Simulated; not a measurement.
CH5ClN2Si can be A, `C=N[SiH](N)Cl`, or B, `N=C(N)[SiH2]Cl`.

Isolated molecules relaxed with PBE0-D4/def2-TZVP; ΔE leaves out vibrations. CBS: MP2 limit from def2 TZ/QZ plus the TZ coupled-cluster correction, frozen cores. Functionals use def2-TZVPP. B3LYP here is the variant with VWN-RPA as its local correlation; programs differ in this. One conformer a species, not always the lowest.

A:

Z-matrix (Å, degrees):
```
Si
N 1 1.728
Cl 1 2.067 2 110.8
N 1 1.698 2 113.6 3 119.1
H 1 1.476 2 106.1 3 -118.8
C 2 1.256 1 128.2 3 3.0
H 4 1.007 1 120.1 2 -85.2
H 4 1.007 1 120.4 2 62.1
H 6 1.096 2 120.3 1 180.0
H 6 1.100 2 123.7 1 -0.1
```

B:

Z-matrix (Å, degrees):
```
Si
Cl 1 2.074
C 1 1.883 2 109.1
H 1 1.477 2 107.6 3 -119.6
H 1 1.477 2 107.7 3 119.5
N 3 1.354 1 121.4 2 -1.4
N 3 1.277 1 109.4 2 179.1
H 6 1.004 3 120.3 1 2.7
H 6 1.006 3 121.2 1 178.3
H 7 1.022 3 113.8 1 179.7
```

**Question.** Which isomer does CCSD(T)/CBS put lower? Give the gap. (Best estimate.)

**Answer.** Computed: A, by 124.8 kJ/mol.

**Question.** Give E(B) − E(A) in kJ/mol with ωB97M-V, PBE-D4, PBE0-D4, B3LYP-D4, CCSD/def2-TZVPP, HF/def2-TZVPP, MP2/def2-TZVPP. (An estimate is asked.)

**Answer.** The calculation gave: ωB97M-V 119.0, PBE-D4 94.2, PBE0-D4 104.0, B3LYP-D4 113.6, CCSD/def2-TZVPP 126.2, HF/def2-TZVPP 136.5, MP2/def2-TZVPP 125.1. None reverses the order clearly.

Largest T1 diagnostic: 0.013.

In def2-TZVPP, CCSD(T) changes the Hartree–Fock value by −13.8 kJ/mol (the triples alone add −3.5 kJ/mol) and MP2 changes it by −11.3 kJ/mol. From PBE to PBE0 (25 % exact exchange), in def2-TZVPP and without D4, E(B) − E(A) moves by +9.8 kJ/mol.

Wall-clock times of runs on species here (10 atoms): PBE-D4/def2-TZVPP single point (2 runs), 2.3 to 2.5 s each; PBE0-D4/def2-TZVPP single point (2 runs), 2.9 to 3.1 s each; B97M-V/def2-TZVPP single point, 8 s; wB97M-V/def2-TZVPP single point (2 runs), 11 to 12 s each; PBE0-D4/def2-TZVP vibrational analysis, 2.2 min; CCSD(T)/def2-TZVPP single point (2 runs), 2.1 to 2.3 min each. They ran on 4 threads of Arm Neoverse V1 or Arm Neoverse V2. The hosts were shared with other jobs. The program was a development build.
